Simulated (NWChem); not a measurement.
```tsv
	SMILES	formula	geometry optimised at
A	BN=C=O	CH2BNO	PBE0/def2-SVP
B	C[N](C)[W](=[NH])([F])=[S]	C2H7FN2SW	PBE0/def2-SVP
C	C=C=C(C)F	C4H5F	PBE0/def2-SVP
D	[S]=[Mo]([OH])([SH])=[NH]	MoNH3S2O	PBE0/def2-SVP
```

Q: Rank by dipole moment, lowest first, as NWChem gives it at Hartree-Fock/def2-TZVP; def2 core potentials past Kr. Flexible species stand in one conformer each, which need not be the lowest.

A: A (1.59 D), C (1.87 D), D (2.52 D), B (4.13 D)
